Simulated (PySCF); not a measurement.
One formula, C4H9FSi, several structures.

PySCF, wB97X-D/def2-SVPD, density fitting, gas phase; each molecule at its own GFN2-xTB geometry, one conformer. Singlet excitations by full TDDFT with frozen cores and triplets by Tamm–Dancoff TDDFT. 

Torsions of the conformers computed, which needn't be the lowest (atom-mapped SMILES):
- `[CH2:1]=[C:2]([CH3:3])[SiH2:4][CH2:5][F:6]`: C1–C2–Si4–C5 120°, C2–Si4–C5–F6 67°
- `[CH2:1]=[CH:2][CH2:3][Si@H:4]([CH3:5])[F:6]`: C1–C2–C3–Si4 107°, C2–C3–Si4–C5 -64°
- `[CH3:1]/[C:2]([SiH3:3])=[CH:4]\[CH2:5][F:6]`: C2–C4–C5–F6 179°
- `[CH2:1]=[C:2]([F:3])[CH2:4][CH2:5][SiH3:6]`: C1–C2–C4–C5 -106°, C2–C4–C5–Si6 -179°
- `[CH3:1]/[C:2]([SiH3:3])=[CH:4]/[CH2:5][F:6]`: C2–C4–C5–F6 0°
- `[F:1][CH2:2][C@@H:3]1[CH2:4][CH2:5][SiH2:6]1`: F1–C2–C3–C4 64°

The conformers of `F[SiH]1CCCC1` and `F[C@H]1CC[SiH2]C1` aren't listed.

Reference: `C=C(C)[SiH2]CF`, with HOMO energy -9.42 eV, LUMO energy 1.54 eV, lowest singlet excitation 6.87 eV, lowest triplet excitation 4.39 eV and mean polarisability 76.7 au.

Changes against it:

```tsv
molecule	Δ electronic energy (kcal/mol)	Δ HOMO energy (eV)	Δ LUMO energy (eV)	Δ lowest singlet excitation (eV)	Δ lowest triplet excitation (eV)	Δ mean polarisability (au)
C[C@@H]1C[SiH2][C@H]1F	-4.0	-0.15	+0.23	-0.02	+1.84	-3.7
C[C@@H]1[SiH2]C[C@H]1F	-9.7	-0.32	+0.25	+0.34	+2.00	-4.0
C[Si@H]1C[C@H](F)C1	-19.0	-0.48	+0.63	+0.83	+2.59	-4.5
C=C(F)CC[SiH3]	-2.8	+0.11	+0.34	+0.41	+0.22	+1.2
C/C([SiH3])=C/CF	+1.3	+0.28	+0.08	-0.10	-0.10	+0.6
C[C@@H]1[SiH2]C[C@@H]1F	-8.5	-0.29	+0.30	+0.31	+2.02	-4.4
C[C@@H]1C[SiH2][C@@H]1F	-3.1	-0.16	+0.20	-0.05	+1.82	-4.3
F[SiH]1CCCC1	-69.1	-0.58	+0.67	+0.64	+2.77	-8.3
F[C@H]1CC[SiH2]C1	-27.4	-0.90	+0.50	+1.17	+3.10	-5.4
FC[C@@H]1CC[SiH2]1	-5.0	-0.32	+0.30	+0.18	+2.08	-4.1
```

Rows whose labels were lost:

| row | Δ electronic energy (kcal/mol) | Δ HOMO energy (eV) | Δ LUMO energy (eV) | Δ lowest singlet excitation (eV) | Δ lowest triplet excitation (eV) | Δ mean polarisability (au) |
| --- | --- | --- | --- | --- | --- | --- |
| P | -19.8 | -0.51 | +0.63 | +0.89 | +2.69 | -4.4 |
| Q | +0.9 | +0.12 | +0.02 | +0.02 | -0.09 | +1.1 |
| R | -54.1 | +0.26 | +0.18 | -0.11 | +0.07 | -3.3 |

**Question.** Which row belongs to which of `C=CC[Si@H](C)F`, `C[Si@H]1C[C@@H](F)C1` and `C/C([SiH3])=C\CF`?

**Answer.** P = `C[Si@H]1C[C@@H](F)C1`, Q = `C/C([SiH3])=C\CF` and R = `C=CC[Si@H](C)F`. P and Q are told apart most clearly by the lowest triplet excitation (+2.69 against -0.09 eV); P and R are told apart most clearly by the electronic energy (-19.8 against -54.1 kcal/mol); Q and R are told apart most clearly by the electronic energy (+0.9 against -54.1 kcal/mol); P comes close to the labelled row of `C[Si@H]1C[C@H](F)C1` in every column; Q comes close to the labelled row of `C/C([SiH3])=C/CF` in every column.

**Question.** Which row has the smallest HOMO–LUMO gap and which the largest, and does the HOMO or the LUMO shift more there?

**Answer.** Smallest, counted from the reference: `C/C([SiH3])=C/CF`, -0.20 eV (HOMO +0.28, LUMO +0.08), the larger shift being that of the HOMO. Largest: `F[C@H]1CC[SiH2]C1`, +1.40 eV (HOMO -0.90, LUMO +0.50), the larger shift being that of the HOMO.

**Question.** Fit a straight line for the change of the HOMO energy against that of the lowest triplet excitation over the labelled rows, and test it on P, Q and R.

**Answer.** Over the 10 labelled rows the slope is -0.31 eV/eV, the intercept +0.29 eV, r = -0.95 and the standard error 0.11 eV. P: predicted -0.55, computed -0.51 eV; Q: predicted +0.32, computed +0.12 eV; R: predicted +0.27, computed +0.26 eV. The mean miss is 0.079 eV, against 0.39 eV for guessing the labelled rows' mean: the line carries over to these rows.

The pairwise dispersion term of wB97X-D wasn't added to the energies; at a given geometry it leaves orbitals and properties as they are.

Timing: 14 timed runs behind this (TDDFT wB97X-D/def2-SVPD; inputs of 15 atoms) took 32 to 73 s of wall time each (median 45 s), on one thread of various Arm Neoverse and Intel Xeon processors (where recorded). Some hosts were shared, so the times are rough.
